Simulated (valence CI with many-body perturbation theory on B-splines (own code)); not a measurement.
Results of a calculation; reference values are marked as such.
**Pa X: magnetic and hyperfine properties of the levels**

Level of theory: valence CI with perturbative core correlation (CI+MBPT): four valence electrons over a frozen Dirac-Fock core [Xe] 4f14 5d10, a basis of 8 s, 8 p, 9 d, 9 f, 6 g, 3 h, 2 i functions for each j, with the one-electron correlation potential Σ1, the two-electron term Σ2, the three-electron term Σ3, Breit, model QED; selected CI, second order for the rest, scaled by the run's own slope (own B-spline code, finite nucleus).

No measured spectrum was set against this ion. As an estimate, levels hold to about 250 cm⁻¹ or 0.2 % of their energy and the worst to 1 %, as in measured heavy ions of charge 2 to 7; those with d or f electrons hold less well. Core correlation moves these levels by up to 18000 cm⁻¹, and in measured spectra 5 to 20 % of such shifts remained as error; rates that hang on mixing are uncertain with them.

A/g_I is the dipole constant over the nuclear g factor μ/I (μ in nuclear magnetons, uniformly magnetised nucleus), B/Q the quadrupole constant per barn. Both hold the static response of the core; the bare values leave it out. Large factors of s and p1/2 electrons are usually good to 5 to 10 %; those of open d and f shells near neutrality can be off by tens of per cent, and small factors of p3/2, d and f electrons come from cancelling terms and can be off by a factor of two or in sign, in half-filled shells by more. B is blank for J = 1/2, where it vanishes, and for nearly pure S terms. Energies count from the lowest level. Levels with J = 0 are left out.

Levels are named by their leading jj configuration (3d3/2^4 stands for four electrons in 3d with j = 3/2), which in mixed levels can hold well under half, so a name can repeat and another be missing. Letters in brackets count levels of one name in rising energy.

```tsv
Level	E (cm⁻¹)	g	A/g_I (MHz)	A/g_I bare	B/Q (MHz/b)	B/Q bare
(6s^2 6p1/2 6p3/2) J=1	86136	1.501	-12800	-12600	5760	5110
(6s^2 6p1/2 6p3/2) J=2	93003	1.189	21000	19300	8670	7670
(5f5/2 6s^2 6p1/2) J=3	160520	0.831	12200	11600	710	271
(5f5/2 6s^2 6p1/2) J=2	168570	0.910	-9340	-8530	-1260	-1380
(5f7/2 6s^2 6p1/2) J=3	171660	1.181	-8160	-7290	-127	-611
(5f7/2 6s^2 6p1/2) J=4	174220	1.095	9050	8690	-870	-1330
(6s^2 6p3/2^2) J=2	187560	1.250	3530	2970	3250	2900
(6s 6p1/2^2 6p3/2) J=2	243050	1.631	63600	58600	8480	7470
(5f5/2 6s^2 6p3/2) J=3	253480	0.963	1560	1450	-1140	-1210
(5f5/2 6s^2 6p3/2) J=4	258770	1.149	1550	1580	5190	4300
(5f5/2 6s^2 6p3/2) J=2	261000	0.951	638	737	-5920	-5300
(5f7/2 6s^2 6p3/2) J=5	264150	1.200	1600	1560	13100	11100
(5f7/2 6s^2 6p3/2) J=3	264720	1.189	394	650	-6500	-6030
(5f5/2 6s^2 6p3/2) J=1	265410	0.498	-2410	-1550	1550	1270
(6s 6p1/2^2 6p3/2) J=1	266740	0.999	-51600	-48400	8910	7970
(5f7/2 6s^2 6p3/2) J=4	270700	1.054	1640	1540	6540	5430
(5f7/2 6s^2 6p3/2) J=2	278920	1.029	-1360	-685	4460	3670
(5f5/2 6s 6p1/2^2) J=2	310380	0.675	-13600	-12500	1100	618
(5f5/2 6s 6p1/2^2) J=3	317470	1.115	28600	26800	-742	-1030
(6s 6p1/2 6p3/2^2) J=2 [a]	319010	1.413	30000	27500	3710	3210
(6s^2 6p1/2 6d3/2) J=2	322250	0.809	868	898	-310	-557
(5f7/2 6s 6p1/2^2) J=4	326850	1.295	28500	26800	-1900	-2290
(6s 6p1/2 6p3/2^2) J=3	330610	1.232	29900	27700	-2730	-2690
(5f5/2^2 6s^2) J=4	334530	0.814	496	581	1480	974
(6s^2 6p1/2 6d3/2) J=1	337820	0.902	-20300	-19300	-339	-456
(5f7/2 6s 6p1/2^2) J=3	339220	1.015	-9470	-8550	-2040	-2290
(5f5/2 5f7/2 6s^2) J=5	340090	1.033	445	671	1650	1010
(5f5/2^2 6s^2) J=2	340520	0.692	558	355	-519	-346
(5f5/2 5f7/2 6s^2) J=3	344610	1.083	435	677	-435	-327
(5f5/2 5f7/2 6s^2) J=4	345240	1.127	419	798	109	0.913
(5f7/2^2 6s^2) J=6	345310	1.162	410	748	1970	1130
(6s^2 6p1/2 6d5/2) J=2	349290	1.214	-6360	-6010	3090	2460
(5f7/2^2 6s^2) J=4	352290	1.107	467	659	66.8	51.4
(6s^2 6p1/2 6d5/2) J=3	352400	1.161	29300	27300	3930	3250
(5f5/2 5f7/2 6s^2) J=2	356160	1.143	416	742	-806	-558
(5f5/2 5f7/2 6s^2) J=6	359690	1.004	470	605	3530	2210
```

(1) Take the isotope of mass number 231, with I = 3/2, μ = 1.99 μN, leaving out the quadrupole term. What is the hyperfine structure of (6s 6p1/2^2 6p3/2) J=2?

## Answers

(1) From the table A = 84400 MHz. Shifts from the centre of gravity in MHz: F = 1/2: -380000, F = 3/2: -253000, F = 5/2: -42200, F = 7/2: 253000.

Timing: the calculation behind this took 7.7 min (wall time) on one thread of Intel Xeon at 2.3 GHz. The host was shared, so the time is rough.
